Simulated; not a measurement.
Reactions of `O[SiH](O)S`.

Program: an electronic-structure code. Geometries: PBE0-D4/def2-TZVP. ΔE: electronic, gas phase. CCSD(T)/CBS is the MP2 limit (def2-TZVPP, def2-QZVPP) plus CCSD(T) − MP2 in def2-TZVPP, frozen cores. This one scheme is used for every species. Each species was taken in one conformer, which may not be the lowest.

Question: Order these by ΔE at CCSD(T)/CBS, lowest first. (An estimate is asked.)
A. `O[SiH](O)S` + `BN(C=C)[SiH2][SiH3]` → `C=C[Si](O)(O)S` + `BN[SiH2][SiH3]`
B. `O[SiH](O)S` → hydrogen peroxide + `[SiH]S`
C. `O[SiH](O)S` + H–F → `O[SiH](F)S` + H₂O
D. `O[SiH](O)S` + `O[SiH2]O` → `O[SiH2]O[SiH](O)O` + H₂S
E. `O[SiH](O)S` + `S[SiH2]CCl` → `O[SiH](S)CCl` + `O[SiH2]S`
F. `O[SiH](O)S` + `[CH3][Al]1[CH]=[C]1F` → `C[SiH](O)S` + `[OH][Al]1[CH]=[C]1F`
G. `O[SiH](O)S` → `O[Si]O` + H₂S
H. `O[SiH](O)S` + CH₃OH → `CO[SiH](O)S` + H₂O

Answer: D (-76.0 kJ/mol), A (-53.1 kJ/mol), C (-44.3 kJ/mol), F (-19.7 kJ/mol), H (-5.4 kJ/mol), E (+4.8 kJ/mol), G (+196.3 kJ/mol), B (+716.3 kJ/mol).

Largest T1 diagnostic: 0.016, for `[SiH]S`.

Wall times of runs on species here: PBE0-D4/def2-TZVP vibrational analysis (18 runs), 0.8 s to 3.1 min each. They ran on 2 to 4 threads of various AMD EPYC, Arm Neoverse and Intel Xeon processors (where recorded), plus one NVIDIA H100 GPU for one of the runs. Some shared hosts and GPUs; development build.
